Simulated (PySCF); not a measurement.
**Telling isomers of C5H6N2O apart by NMR**

One conformer, equivalent nuclei averaged, in vacuum, relativity neglected. GFN2-xTB geometry; GIAO PBE0/pcSseg-1 shieldings; PySCF 2.14.0 with density-fitted response routines.

Chemical shifts δ = σref − σ; 1H and 13C against TMS, all at this level. Where no couplings were computed, multiplicities follow the n + 1 count of equivalent neighbours, and m marks all less simple cases (inequivalent or close neighbours, rings, F or P nearby). Shifts are as computed. Against solution values, carbons near 30 ppm lie about +3 ppm off and those near 130 ppm about +5 ppm. Of 1211 compounds with measured shifts, 218 miss one by over three times the rms of a fit or turn the order of signals round; such compounds aren't used in these exercises. OH and NH positions are gas-phase values without hydrogen bonding to other molecules.

(1) Tabulate the signals of `NCC#C/C=N\C=O`, `Cn1ccc(C=O)n1`, `C=N/C(=C/C#N)OC` and their relative energies.

(2) What is the quickest way to tell Cn1ccc(C=O)n1 from C=N/C(=C/C#N)OC?

(3) What is the quickest way to tell NCC#C/C=N\C=O from Cn1ccc(C=O)n1?

(4) What is the quickest way to tell NCC#C/C=N\C=O from C=N/C(=C/C#N)OC?

Answers

(1) 
```tsv
SMILES	carbon types	δC	δH	E rel. (kcal/mol)
NCC#C/C=N\C=O	2×C 2×CH 1×CH2	168.7, 138.9, 111.7, 84.5, 36.0	9.44 (s, 1H), 7.24 (s, 1H), 3.79 (s, 2H), 0.98 (br s, 2H)	51.4
Cn1ccc(C=O)n1	1×C 3×CH 1×CH3	191.1, 157.6, 135.3, 113.6, 40.0	10.22 (s, 1H), 7.31 (m, 1H), 7.07 (m, 1H), 4.04 (s, 3H)	0.0
C=N/C(=C/C#N)OC	2×C 1×CH 1×CH2 1×CH3	179.2, 156.6, 120.8, 63.0, 56.3	7.81 (d, 1H), 7.23 (d, 1H), 4.01 (s, 3H), 3.72 (s, 1H)	34.8
```

Energies are electronic energies at PBE0/pcSseg-1 on these geometries, without zero-point or thermal terms, each for the one conformer computed, which needn't be the lowest.

(2) Both give the same number of carbon signals, but DEPT or the intensities differ. The first has an aldehyde carbonyl carbon (CH) at 191.1 ppm, the second a C=N carbon (CH2) at 156.6 ppm. Their most deshielded carbons lie at 191.1 and 179.2 ppm. In the proton spectra the most deshielded non-exchanging signals are 10.22 (s, 1H) and 7.81 (d, 1H).

(3) Both give the same number of carbon signals, but DEPT or the intensities differ. The first has an alkyne carbon (C) at 84.5 ppm, the second a methyl carbon bonded to N (CH3) at 40.0 ppm. Their most deshielded carbons lie at 168.7 and 191.1 ppm. In the proton spectra the most deshielded non-exchanging signals are 9.44 (s, 1H) and 10.22 (s, 1H).

(4) Both give the same number of carbon signals, but DEPT or the intensities differ. The first has an amide carbonyl carbon (CH) at 168.7 ppm, the second an alkene carbon bearing oxygen (C) at 179.2 ppm. In the proton spectra the most deshielded non-exchanging signals are 9.44 (s, 1H) and 7.81 (d, 1H).

Cost: 3 timed runs behind this (PBE0/pcSseg-1 NMR shielding; inputs of 14 atoms) needed 16 to 40 s of wall time each, on one thread of Arm Neoverse V1 (where recorded). Some hosts were shared, so the times are rough.
